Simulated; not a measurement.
Values are calculated unless marked as measured or tabulated.
Kinetic energies: the exact non-interacting value of the Kohn-Sham orbitals and orbital-free approximations, as 100 (|E| - |E exact|)/|E exact|, negative where the magnitude is too small. Species: Cn [Rn] 5f14 6d10 7s2; Rb+ [Kr]; Fr [Rn] 7s1; As [Ar] 3d10 4s2 4p3. Code: a radial shooting solver on a logarithmic mesh with Libxc functionals. Model: non-relativistic Kohn-Sham, exchange-only LDA, spin-polarised, spherical densities, point nucleus. Every spin shell is full or empty, so the densities are truly spherical. Functionals are evaluated on that one density, not self-consistently.

functional            Cn      Rb+       Fr       As
exact (hartree)  40918.2  2932.84  22461.2  2229.65
Thomas-Fermi       -4.13    -5.82    -4.48    -6.10
TF + vW           +27.45   +40.06   +29.91   +41.61
TF + vW/5          +2.18    +3.36    +2.40    +3.44
revAPBEK           +0.16    +0.32    +0.19    +0.28
Perdew 92          -0.62    -0.71    -0.65    -0.79
Thakkar            -0.87    -0.49    -0.79    -0.52
Pearson            -0.74    -1.05    -0.80    -1.17
Ernzerhof          -0.45    -0.39    -0.46    -0.44

Run times: 4 timed runs behind this took 0.12 to 0.24 s of wall time each, on one thread (processor not recorded).
